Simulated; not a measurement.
The gradient vanishes at this geometry of CH4Cl2Si (drawn as C[SiH](Cl)Cl) (point group Cs).

```xyz
8

C     -1.0352    -0.1253    -0.0758
Si     0.7909     0.1958     0.1353
Cl     1.7222    -1.4515     0.9632
Cl     1.6680     0.6016    -1.6902
H     -1.3262    -0.0400    -1.1234
H     -1.2975    -1.1235     0.2765
H     -1.6097     0.6037     0.5002
H      1.0876     1.3394     1.0142
```
Charge 0, spin multiplicity 1.

A frequency calculation with B3LYP (VWN5)/def2-TZVP, restricted follows. What does it show?

First-order saddle, 160i cm⁻¹. Vibrational wavenumbers (cm⁻¹): 160i, 177, 205, 260, 484, 547, 703, 750, 756, 864, 888, 1298, 1456, 1459, 2268, 3039, 3111, 3124. The lowest imaginary mode moves mainly H7, H5, H6. Stepping along it and relaxing lowers the energy by 1.53 kcal/mol: the bonds are kept (that point against this one: another conformation, Cl–Si–C–H torsions 60/180° against 0/120°), and the point group is then Cs (minimum).
